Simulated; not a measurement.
Reactions of `OC(F)CF`.

Computed with an electronic-structure code on PBE0-D4/def2-TZVP structures; ΔE is electronic, products minus reactants. CBS: MP2 limit from def2 TZ/QZ plus the TZ coupled-cluster correction, frozen cores. This one scheme is used for every species. For Ge, Se outer-core shells are correlated without core-valence functions, which leaves a few kJ/mol of doubt a bond. Scalar relativity is left out up to krypton. Each species was taken in one conformer, which may not be the lowest.

Task: Order these by ΔE at CCSD(T)/CBS, lowest first. (Estimate.)
A. `OC(F)CF` + `B[NH][GeH3]` → `B[N]([GeH3])CF` + `OCF`
B. `OC(F)CF` + `C=[Se]` → `FCC=[Se]` + `OCF`
C. `OC(F)CF` + CH₄ → `CC(O)CF` + H–F
D. `OC(F)CF` + HCl → `OC(F)Cl` + `CF`

Result: C (-16.4 kJ/mol), B (+7.4 kJ/mol), A (+23.8 kJ/mol), D (+33.5 kJ/mol).

Largest T1 diagnostic: 0.015, for `C=[Se]`.

Wall-clock times of runs on species here: PBE0-D4/def2-TZVP vibrational analysis (11 runs), 1.2 s to 1.9 min each. They ran on 2 to 4 threads of Arm Neoverse V1 or Arm Neoverse V2 (where recorded). Some shared hosts; development build.
